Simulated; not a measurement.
Au(CO)(SeMe) (C2H3AuOSe) was relaxed with PBE-D4 (def2-SVP, def2-SVPD) in these states: charge -1 doublet, neutral singlet, neutral triplet. The geometries follow in no particular order.

In the def2 sets Au takes a core potential; there is no spin–orbit coupling.

A:

```
atom   x (Å)   y (Å)   z (Å)
 Au1  -1.073  -1.086   0.466
  C2  -1.793  -1.525   2.344
  O3  -2.844  -1.429   2.866
 Se4   0.644  -0.885  -1.372
  C5   1.182   0.979  -1.120
  H6   0.292   1.619  -0.975
  H7   1.775   1.300  -1.997
  H8   1.817   1.026  -0.212
```

B:

Cartesian coordinates in Å:
```
Au 0.145 -1.578 -0.241
C 1.506 -3.044 -0.445
O 2.699 -3.178 -0.454
Se -1.784 0.012 -0.020
C -0.778 1.705 0.251
H -0.128 1.631 1.143
H -1.508 2.525 0.398
H -0.152 1.927 -0.633
```

C:

```csv
atom,x (Å),y (Å),z (Å)
Au1,-1.167,0.683,-0.757
C2,-1.801,2.497,-0.994
O3,-2.158,3.584,-1.115
Se4,-0.418,-1.585,-0.487
C5,1.164,-1.313,0.678
H6,1.921,-0.683,0.176
H7,1.587,-2.319,0.855
H8,0.871,-0.865,1.644
```

Task: Judge from the bond lengths which geometry belongs to which state (an estimate).

Result: A is the neutral triplet (Au1–C2 2.058 Å, Au1–Se4 2.523 Å, C2–O3 1.177 Å); B is the charge -1 doublet (Au1–C2 2.011 Å, Au1–Se4 2.510 Å, C2–O3 1.201 Å); C is the neutral singlet (Au1–C2 1.936 Å, Au1–Se4 2.403 Å, C2–O3 1.151 Å).

At PBE-D4/def2-SVPD the highest occupied level of the relaxed charge -1 doublet lies above zero (up to 1.21 eV). By energy differences its removal costs 0.79 eV (each at its own geometry, to the charge 0 singlet, at PBE0-D4/def2-TZVPD). At PBE0-D4/def2-TZVP a singlet lies 2.56 eV below the neutral triplet.

Wall times with 8 atoms in the input: PBE-D4/def2-SVP relaxation (2 runs), 15 s to 1.7 min each; PBE-D4/def2-SVPD relaxation, 78 s. They ran on 2 threads of Arm Neoverse V1. Launch command: `dft run in.yaml --threads 2 --pin off --events-out ev --progress --plain --max-ram 4352MiB`. Each time covers all that its run computed. The hosts were shared, and the program was a development build.
